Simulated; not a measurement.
Task: Cm LXIV, 33 electrons, occupied as [Ar] 3d10 4s2 4p3. All-electron calculation, scalar-relativistic Kohn-Sham, PBE, spin-unpolarised, spherical densities, point nucleus. Program: a radial shooting solver on a logarithmic mesh with Libxc functionals. Some entries of the table are withheld. Estimate them.

orbital,occ.,eigenvalue (eV),<r> (bohr)
1s,2,(1),(2)
2s,2,(3),(4)
2p,6,-23891.24,0.05054
3s,2,(5),0.1364
3p,6,-8711.596,0.1408
3d,10,-7750.381,0.1276
4s,2,-4857.036,0.2701
4p,3,-4390.083,(6)

Result: 
(1) 1s eigenvalue (eV): -132894.9
(2) 1s <r> (bohr): 0.01277
(3) 2s eigenvalue (eV): -28383.08
(4) 2s <r> (bohr): 0.05354
(5) 3s eigenvalue (eV): -9960.378
(6) 4p <r> (bohr): 0.2835

The run behind this took 0.13 s on one thread (processor not recorded).
